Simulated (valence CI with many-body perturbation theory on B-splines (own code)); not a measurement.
# Which ion has this spectrum?

A relativistic CI+MBPT calculation for an atom or ion with 49 electrons gives these levels (cm⁻¹):

```tsv
J	Parity	E	g
9/2	odd	0.0	0.81
3/2	odd	65939	0.80
5/2	odd	108318	0.80
11/2	odd	164146	0.98
9/2	odd	198811	0.99
13/2	odd	221501	1.00
5/2	odd	223655	0.99
3/2	odd	226090	1.27
7/2	odd	227114	0.99
15/2	odd	252723	1.02
7/2	odd	256717	1.06
1/2	odd	276769	0.23
5/2	odd	277142	1.09
3/2	odd	277890	1.04
```

The energies are calculated, and their last digits are not significant.

(1) Which is it?
A. Md52+
B. Fm51+
C. Bk48+
D. Es50+

Results:

(1) D. Es50+, ground level (4f5/2^3) J=9/2.

The run behind this took 42 s of wall time on one thread of Intel Xeon at 2.3 GHz. The host was shared with other jobs.
